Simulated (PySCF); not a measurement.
**What each rung costs, and what it gives**

Saddle point of CH7FOSi, closed shell (CH₆OSi ([CH3][O][SiH3]) + HF → CH₅FOSi ([CH3][O][SiH2][F]) + H₂; bonds formed: Si1–F8, H2–H7; bonds broken: Si1–H2, H7–F8), PBE0-D4/def2-TZVP structure:

```xyz
11
angstrom
Si 0.6956 0.1615 0.8343
H 1.9591 -0.9784 0.7859
O -0.8775 -0.0742 0.5068
C -1.5478 0.1296 -0.7197
H 1.3050 1.4874 0.6117
H 0.6717 -0.1146 2.2938
H 1.8175 -0.8401 -0.1696
F 1.1840 -0.3197 -1.0326
H -1.1797 -0.5548 -1.4854
H -2.6095 -0.0523 -0.5481
H -1.4184 1.1556 -1.0771
```

Barriers are electronic and count from the start structure reached by relaxing down the imaginary mode.

Computed with PySCF 2.14 with density fitting (its default auxiliary sets; JK sets also for MP2 and CCSD(T)) (basis: as named in each row); correlated methods freeze the cores. B3LYP uses VWN-RPA correlation. Extrapolation: Hartree–Fock as exp(−7.88 √X), correlation as X^−2.97.

Times are rough, for one single point on 4 threads of a shared host (Arm Neoverse V2).

The estimate by CCSD(T) at an estimated basis limit (MP2 extrapolated from triple and quadruple zeta, plus CCSD(T) − MP2 in triple zeta) is 1.323 eV.

```
   method       basis  time (s)  barrier (eV)  method less estimate
       HF      STO-3G   under 1         3.331                 2.007
 B3LYP-D4       6-31G         3         1.320                -0.003
   PBE-D4    def2-SVP         5         0.840                -0.483
  PBE0-D4    def2-SVP         5         1.072                -0.251
      MP2  def2-QZVPP         8         1.276                -0.047
    SPW92  def2-TZVPP        13         0.688                -0.635
  PBE0-D4  def2-TZVPP        16         1.183                -0.140
 B3LYP-D4  def2-TZVPP        16         1.258                -0.065
 BHLYP-D4  def2-TZVPP        16         1.446                 0.123
   PBE-D4  def2-TZVPP        17         1.000                -0.323
r2SCAN-D4  def2-TZVPP        40         1.050                -0.273
  CCSD(T)    def2-SVP        43         1.411                 0.088
  wB97M-V  def2-TZVPP       200         1.210                -0.114
  CCSD(T)  def2-TZVPP       880         1.364                 0.041
```

All methods are single points on the PBE0-D4 structures.

T1 diagnostic: at most 0.013.

Labels in which every atom is bracketed show which atoms are joined, not bond orders.
